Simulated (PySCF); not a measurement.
Isomers of C4H4Cl2O.

All values: PBE0/pcSseg-1 (PySCF) at GFN2-xTB geometries, gas phase, one conformer each.

Question: Rank by HOMO–LUMO gap, highest first.
A. `[CH3:1][C:2](=[C:3]=[O:4])[CH:5]([Cl:6])[Cl:7]` with C1–C2–C5–Cl6 -60°
B. `[CH3:1]/[C:2](=[CH:3]/[Cl:4])[C:5](=[O:6])[Cl:7]` with C1–C2–C5–O6 173°
C. `[CH3:1]/[C:2]([Cl:3])=[CH:4]/[C:5](=[O:6])[Cl:7]` with C2–C4–C5–O6 0°

Answer: C (5.90 eV), B (5.64 eV), A (5.51 eV).

Question: Rank by the lowest Hirshfeld charge on any atom, highest value first.
A. `[CH3:1]/[C:2]([Cl:3])=[CH:4]/[C:5](=[O:6])[Cl:7]` with C2–C4–C5–O6 0°
B. `[CH3:1]/[CH:2]=[C:3](/[Cl:4])[C:5](=[O:6])[Cl:7]` with C2–C3–C5–O6 -11°
C. `[CH3:1][C:2](=[C:3]=[O:4])[CH:5]([Cl:6])[Cl:7]` with C1–C2–C5–Cl6 -60°

Answer: C (-0.138 e), B (-0.185 e), A (-0.207 e).

Question: Rank by dipole moment, highest first.
A. `[CH3:1]/[C:2](=[CH:3]/[Cl:4])[C:5](=[O:6])[Cl:7]` with C1–C2–C5–O6 173°
B. `[CH3:1]/[CH:2]=[C:3](/[Cl:4])[C:5](=[O:6])[Cl:7]` with C2–C3–C5–O6 -11°
C. `[CH3:1][C:2](=[C:3]=[O:4])[CH:5]([Cl:6])[Cl:7]` with C1–C2–C5–Cl6 -60°
D. `[CH3:1]/[C:2]([Cl:3])=[CH:4]/[C:5](=[O:6])[Cl:7]` with C2–C4–C5–O6 0°

Answer: D (4.58 D), A (3.80 D), B (3.26 D), C (1.06 D).

All values together:

| SMILES | μ (D) | HOMO (eV) | LUMO (eV) | lowest IAO charge (e) | highest IAO charge (e) | lowest Hirshfeld charge (e) | highest Hirshfeld charge (e) |
| --- | --- | --- | --- | --- | --- | --- | --- |
| C/C(=C/Cl)C(=O)Cl | 3.80 | -8.01 | -2.37 | -0.422 (C) | +0.344 (C) | -0.201 (O) | +0.164 (C) |
| CC(=C=O)C(Cl)Cl | 1.06 | -7.25 | -1.74 | -0.406 (C) | +0.446 (C) | -0.138 (O) | +0.207 (C) |
| C/C(Cl)=C/C(=O)Cl | 4.58 | -8.23 | -2.33 | -0.430 (C) | +0.352 (C) | -0.207 (O) | +0.159 (C) |
| C/C=C(/Cl)C(=O)Cl | 3.26 | -7.91 | -2.43 | -0.434 (C) | +0.339 (C) | -0.185 (O) | +0.163 (C) |

Conformers: `[CH3:1]/[C:2](=[CH:3]/[Cl:4])[C:5](=[O:6])[Cl:7]` with C1–C2–C5–O6 173°; `[CH3:1][C:2](=[C:3]=[O:4])[CH:5]([Cl:6])[Cl:7]` with C1–C2–C5–Cl6 -60°; `[CH3:1]/[C:2]([Cl:3])=[CH:4]/[C:5](=[O:6])[Cl:7]` with C2–C4–C5–O6 0°; `[CH3:1]/[CH:2]=[C:3](/[Cl:4])[C:5](=[O:6])[Cl:7]` with C2–C3–C5–O6 -11°.

Cost: 4 timed runs behind this (PBE0/pcSseg-1 NMR shielding; inputs of 11 atoms) took 12 to 28 s of wall time each, on one thread of Arm Neoverse V1 or Intel Xeon 6975P-C (where recorded). Some hosts were shared, so the times are rough.
